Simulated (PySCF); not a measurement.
Lowest triplet excitation (TDA) (eV) of eight silicon and germanium compounds: TDA-PBE beside TDA-B3LYP, computed with PySCF for isolated molecules in the bases named; differences from unrounded values. The eight are the first of their class met in an unordered collection, after screening for sound electronic states; none was chosen by its value. Each molecule has one DFT geometry for both levels.

| molecule | basis | TDA-B3LYP | TDA-PBE | difference |
|---|---|---|---|---|
| C₂H₄ClNOSi, SMILES O[Si@@]1(Cl)C=NC1 | def2-SVPD | 3.37 | 3.23 | -0.14 |
| C3H5ClOSi, SMILES Cl[Si@@H]1CC=CO1 | def2-SVPD | 4.12 | (withheld) | (withheld) |
| Si(CF3)(F)(H)2 (CH₂F₄Si), SMILES F[SiH2]C(F)(F)F | def2-SVPD | 7.19 | (withheld) | (withheld) |
| N-methyl-N-silylmethanamine (C₂H₉NSi), SMILES CN([SiH3])C | def2-SVPD | 5.14 | 4.60 | -0.54 |
| Si(Cl)(Me)(OH)2 (CH5ClO2Si), SMILES O[Si](C)(Cl)O | def2-SVPD | 7.28 | 6.64 | -0.63 |
| Se(OH)(OSiH3) (H₄O₂SeSi), SMILES O[Se]O[SiH3] | def2-SVPD | 2.90 | 2.75 | -0.14 |
| CH4Cl2GeO, SMILES [Cl][Ge]([OH])([CH3])[Cl] | def2-SVPD | 5.96 | 5.48 | -0.48 |
| C2H7FSi3, SMILES F[SiH2]C#C[SiH2][SiH3] | def2-SVPD | 4.27 | (withheld) | (withheld) |

Question: Fill in the missing entries. (An estimate is asked for; the answer gives what the named calculation found.)

Answer: 
- C2H7FSi3, SMILES F[SiH2]C#C[SiH2][SiH3], TDA-PBE: 4.17
- C2H7FSi3, SMILES F[SiH2]C#C[SiH2][SiH3], difference: -0.10
- C3H5ClOSi, SMILES Cl[Si@@H]1CC=CO1, TDA-PBE: 4.11
- C3H5ClOSi, SMILES Cl[Si@@H]1CC=CO1, difference: -0.01
- Si(CF3)(F)(H)2 (CH₂F₄Si), SMILES F[SiH2]C(F)(F)F, TDA-PBE: 6.50
- Si(CF3)(F)(H)2 (CH₂F₄Si), SMILES F[SiH2]C(F)(F)F, difference: -0.69

TDA-PBE lies below TDA-B3LYP in 8 and above it in 0 of the eight; the mean signed difference is -0.34 and the largest -0.69 eV.
